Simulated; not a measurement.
Values are calculated unless marked as measured or tabulated.
Species: Ni2+. Configuration: [Ar] 3d8 (the NIST ground configuration).

Level of theory: scalar-relativistic Kohn-Sham, PBE, spin-polarised, spherical densities, finite nucleus; open shells are filled with parallel spins first; Fermi nuclear charge, rms radius 3.7757 fm (a radial shooting solver on a logarithmic mesh with Libxc functionals).

Energy parts (eV):
total: -41350.117
kinetic: 41924.959
electron-nucleus: -98740.952
Hartree: 17176.469
exchange-correlation: -1710.593

Orbitals (lengths in bohr, moments of r in powers of bohr; <r^-3> diverges for s and p1/2; r(90%) holds 90 % of the orbital's charge):
orbital  occ.  eigenvalue (eV)     <r^2>  <r^-3>  r(90%)
1s down     1        -8231.874  0.003935       -  0.0966
1s up       1        -8231.870  0.003935       -  0.0966
2s up       1        -1001.599   0.07084       -   0.379
2s down     1        -1000.490   0.07074       -   0.379
2p up       3        -864.3630   0.05695   623.9   0.352
2p down     3        -863.5295   0.05684   624.8   0.352
3s up       1        -131.7510    0.6328       -    1.11
3s down     1        -129.4748    0.6352       -    1.11
3p up       3         -92.0845    0.7142   79.40    1.20
3p down     3         -89.8525    0.7192   78.79    1.21
3d up       5         -29.2823     1.201   7.208    1.66
3d down     3         -27.2280     1.266   7.023    1.71
4s up       0         -21.9330     6.185       -    3.44
4s down     0         -21.2991     6.371       -    3.50
4p up       0         -15.2213     8.975   5.638    4.17
4p down     0         -14.7728     9.306   5.323    4.25

The highest occupied level is 3d down at -27.228 eV. For comparison, the ionisation energy in NIST's Atomic Spectra Database is 35.19 eV (measured). In exact Kohn-Sham theory the highest level is minus the ionisation energy, but local and semilocal functionals leave it too shallow, through self-interaction and a potential that decays too fast; potentials with the right tail come closer. Summed over all electrons, <r^2> = 15.86 bohr^2, which gives a Langevin (diamagnetic) susceptibility term of -12.6 x 10^-6 cm^3/mol. The spin density at the nucleus is -0.620 e/bohr^3 (1s -0.020, 2s -1.310, 3s 0.710). The electron density at the nucleus is 1.977e+04 e/bohr^3 (large components only). The density falls to 0.001 e/bohr^3 at r = 2.97 bohr.

Run time: the run behind this took 0.16 s (wall time) on one thread (processor not recorded).
